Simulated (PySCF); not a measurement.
# ¹⁵N chemical shifts

PySCF 2.14 calculation with structure optimised with GFN2-xTB and shieldings: GIAO PBE0/pcSseg-1; rapidly exchanging positions averaged, gas phase, no relativistic terms, one computed conformer.

Shieldings were converted by a linear fit to measured shifts: ¹⁵N: δ = -148.07 − 0.921σ (rms 6.3 ppm, 71 shifts vs CH3NO2, solution or neat liquid). A few per cent of atoms miss by over 2 rms, more outside the fitted compound classes.

Give the ¹⁵N shifts of `C1CCNC1`, `O=C(O)[C@H]1C[C@H](N[SiH3])C1`, `C=Cn1nccc1CC`, `C=Cc1c(C)cnn1C`.

Answers


| compound | environment | δ (ppm) |
| --- | --- | --- |
| C1CCNC1 | amine nitrogen | -334.5 |
| O=C(O)[C@H]1C[C@H](N[SiH3])C1 | nitrogen bonded to C, Si, H | -348.2 |
| [CH2:1]=[CH:2][n:3]1[n:4][cH:5][cH:6][c:7]1[CH2:8][CH3:9] | N4: pyridine-type nitrogen of an azole | -89.3 |
| [CH2:1]=[CH:2][n:3]1[n:4][cH:5][cH:6][c:7]1[CH2:8][CH3:9] | N3: pyrrole-type ring nitrogen | -169.5 |
| [CH2:1]=[CH:2][c:3]1[c:4]([CH3:5])[cH:6][n:7][n:8]1[CH3:9] | N7: pyridine-type nitrogen of an azole | -71.9 |
| [CH2:1]=[CH:2][c:3]1[c:4]([CH3:5])[cH:6][n:7][n:8]1[CH3:9] | N8: pyrrole-type ring nitrogen | -188.2 |

Cost: 4 timed runs behind this (PBE0/pcSseg-1 NMR shielding; inputs of 14 to 20 atoms) needed 11 to 76 s of wall time each, on one thread of various Arm Neoverse and Intel Xeon processors (where recorded). Some hosts were shared with other jobs, which can slow a run.
